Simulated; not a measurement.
One start relaxed at several levels (unnamed code in def2-TZVP; PBE unrestricted, r2SCAN unrestricted, B3LYP (VWN5) unrestricted, PBE0 unrestricted): Si(Me)4, multiplicity 1.

```xyz
17

C     -0.3950    -1.2269    -1.4177
Si    -0.0269    -0.0006    -0.0253
C     -0.0212     1.7748    -0.6581
C     -1.3195    -0.1366     1.3500
C      1.7023    -0.4162     0.7063
H     -1.3808    -0.9994    -1.8194
H     -0.4424    -2.2324    -1.0536
H      0.3166    -1.1529    -2.2150
H      0.2373     2.4780     0.0724
H     -0.9489     2.0456    -1.0921
H      0.7422     1.9084    -1.4315
H     -2.2644     0.1386     0.9898
H     -1.3516    -1.1679     1.8021
H     -1.1332     0.5131     2.1924
H      1.7457    -1.4323     1.1425
H      2.5480    -0.3478    -0.0644
H      1.9918     0.2546     1.5216
```
Charge 0, spin multiplicity 1.

Bonds are judged by distance (1.2 times the sum of covalent radii, 1.32 for bridging hydrogen, 1.5 where pieces are held stiffly; atoms across a flat four-ring of two O, N, S or halogen bridges, and doubly bridged s-block atoms, are not joined).

| level | first stationary point | lowering from it (kcal/mol) | final structure | point group | C–Si bonds (Å) | C–H bonds (Å) | lowest mode (cm⁻¹) | rough cost (core-s, shared machine) |
|---|---|---|---|---|---|---|---|---|
| PBE | minimum | 0.0 | same bonds, tetrahedral | Td | 1.889 | 1.101 | 139 | 800 |
| r2SCAN | minimum | 0.0 | same bonds, tetrahedral | Td | 1.877 | 1.094 | 143 | 1000 |
| B3LYP (VWN5) | minimum | 0.0 | same bonds, tetrahedral | Td | 1.885 | 1.093 | 143 | 2000 |
| PBE0 | minimum | 0.0 | same bonds, tetrahedral | Td | 1.878 | 1.094 | 142 | 2000 |

No other multiplicity that converged ends lower. At the end point <S²> = 0.00.
